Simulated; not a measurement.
Calculated with an electronic-structure code (gas phase, PBE0-D4/def2-TZVP geometries, no zero-point term in ΔE). CBS: MP2 limit from def2 TZ/QZ plus the TZ coupled-cluster correction, frozen cores. DFT in def2-TZVPP. def2 core potentials past Kr. For Sb outer-core shells are correlated without core-valence functions, which leaves a few kJ/mol of doubt a bond. Each species was taken in one conformer, which may not be the lowest.

Consider the formal exchange of groups at the Sb–Sb bond: `[F][SbH][SbH2]` + `COC(C)S` → `C[O][SbH][F]` + `C[CH](S)[SbH2]`.

| level | ΔE (kJ/mol) |
| --- | --- |
| ωB97M-V | 15.9 |
| HF/def2-QZVPP | 22.2 |

**Question.** What does CCSD(T)/CBS give? (Best estimate.)

**Answer.** The calculation gave: +6.8 kJ/mol. The listed levels differ from it by 9.1, 15.4 kJ/mol.

Largest T1 diagnostic among the species: 0.015.

In def2-TZVPP, CCSD(T) changes the Hartree–Fock value by −17.4 kJ/mol (the triples alone add −1.7 kJ/mol) and MP2 changes it by −24.5 kJ/mol. The D4 term adds −5.4 kJ/mol with B3LYP and −2.5 kJ/mol with PBE0; it sums over pairs of atoms, weighted by their polarisabilities, and B3LYP, whose exchange is more repulsive, gets the larger term.

B3LYP here is the variant with VWN-RPA as its local correlation; programs differ in this.

CCSD(T)/CBS has its own doubt, a few kJ/mol and more with outer-core shells, so smaller differences from it don't rank the levels.

Wall-clock times of runs on species here (6 to 13 atoms): PBE0-D4/def2-TZVPP single point (4 runs), 2.6 to 3.5 s each; wB97M-V/def2-TZVPP single point (4 runs), 11 to 15 s each; PBE0-D4/def2-TZVP relaxation (4 runs), 23 to 45 s each; CCSD(T)/def2-TZVPP single point (4 runs), 2 to 4.1 min each. They ran on 2 to 4 threads of Arm Neoverse V1 or Arm Neoverse V2 (where recorded). Some hosts were shared with other jobs. The program was a development build.
